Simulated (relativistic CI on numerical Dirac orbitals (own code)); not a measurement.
## Sensitivity of the levels of Th43+ to α and to the nuclear radius

Method of calculation: Dirac-Coulomb-Breit CI, KLI orbitals optimised for each configuration, derivatives by finite differences, unscaled Slater integrals, QED left out (own radial code, finite nucleus).

CI space (outside the closed core [Ar] 3d10): 4s2 4p6 4d10 4f, 4s2 4p6 4d9 4f2, 4s2 4p6 4d10 5s, 4s2 4p5 4d10 4f2, 4s2 4p6 4d10 5p, 4s 4p6 4d10 4f2, 4s2 4p6 4d10 5d, 4s2 4p6 4d9 4f 5s. Levels of other configurations are missing.

With x = (α/α₀)² − 1 an excitation energy changes as ω = ω₀ + qx; K = 2q/ω₀ is the relative enhancement. Terms are leading LS components, so labels can repeat. The field-shift factor is F = δν/δ⟨r²⟩ for the transition from the lowest level.

Lowest level 4s2 4p6 4d10 4f 2F°_5/2.

| Level | ω₀ (cm⁻¹) | q (cm⁻¹) | F (GHz/fm²) |
| --- | --- | --- | --- |
| 4s2 4p6 4d10 4f 2F°_7/2 | 107370 | 101000 | 9.09 |
| 4s2 4p6 4d9 4f2 4F_3/2 | 2199982 | 24580 | 73.8 |
| 4s2 4p6 4d9 4f2 4F_5/2 | 2202974 | 17410 | 73.9 |
| 4s2 4p6 4d9 4f2 4G_7/2 | 2228767 | 19340 | 74.5 |
| 4s2 4p6 4d9 4f2 2K_13/2 | 2248872 | 9480 | 74.4 |
| 4s2 4p6 4d9 4f2 4H_9/2 | 2261754 | 14960 | 74.4 |
| 4s2 4p6 4d9 4f2 4F_5/2 | 2267423 | 21370 | 75.4 |
| 4s2 4p6 4d9 4f2 4I_11/2 | 2277216 | 12100 | 74.8 |
| 4s2 4p6 4d9 4f2 4D_3/2 | 2292557 | 29820 | 76.1 |
| 4s2 4p6 4d9 4f2 4G_7/2 | 2299528 | 22390 | 76.1 |
| 4s2 4p6 4d9 4f2 4F_7/2 | 2302626 | 111200 | 82.4 |
| 4s2 4p6 4d9 4f2 4P_1/2 | 2311926 | 30100 | 75.1 |
| 4s2 4p6 4d9 4f2 4F_9/2 | 2321924 | 87670 | 81.2 |

At this charge energies of transitions that change n are usually good to better than 1 %, and those within a shell (Δn = 0) to a few per cent.

Which transition from the lowest level has the largest |K|?

4s2 4p6 4d10 4f 2F°_7/2 at 107370 cm⁻¹, K = 1.88.
